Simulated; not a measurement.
Initial-state core-level shifts of neutral hassium when its valence configuration changes from [Rn] 5f14 6d6 7s2. All-electron calculation, scalar-relativistic Kohn-Sham, SCAN, spin-unpolarised, spherical densities, finite nucleus; meta-GGA in the generalised Kohn-Sham scheme; Fermi nuclear charge, rms radius 5.97 fm (estimated from 0.836 A^(1/3) + 0.57 fm). Program: a radial shooting solver on a logarithmic mesh with Libxc functionals. Shifts are changes of the shell-averaged eigenvalues in eV (positive: less bound); the change of the density at the nucleus, which sets a Mossbauer isomer shift, is in e/bohr^3, on a base of 2.819e+07.

| valence | 3p | 4p | 4f | 6p | density at nucleus |
|---|---|---|---|---|---|
| 5f14 6d4 7s2 7p2 | -7.748 | -7.729 | -7.730 | -7.451 | +547 |
| 5f14 6d6 7s1.5 7p0.5 | -1.168 | -1.171 | -1.170 | -1.181 | -423 |
| 5f14 6d5 7s2 7p1 | -3.861 | -3.854 | -3.855 | -3.744 | +279 |
| 5f13 6d6 7s2 7p1 | -12.635 | -12.327 | -12.417 | -6.477 | +845 |
| 5f14 6d7 7s1 | +1.441 | +1.431 | +1.434 | +1.317 | -1040 |
| 5f13 6d7 7s2 | -8.664 | -8.366 | -8.454 | -2.690 | +548 |
| 5f13 6d5.5 7s2 7p1.5 | -14.593 | -14.279 | -14.369 | -8.332 | +995 |
| 5f14 6d8 | +2.667 | +2.649 | +2.655 | +2.423 | -2036 |
| 5f14 6d6 7s1 7p1 | -2.274 | -2.282 | -2.279 | -2.299 | -917 |

Time and hardware: 10 timed runs behind this needed 0.16 to 0.21 s of wall time each (median 0.17 s), on one thread (processor not recorded).
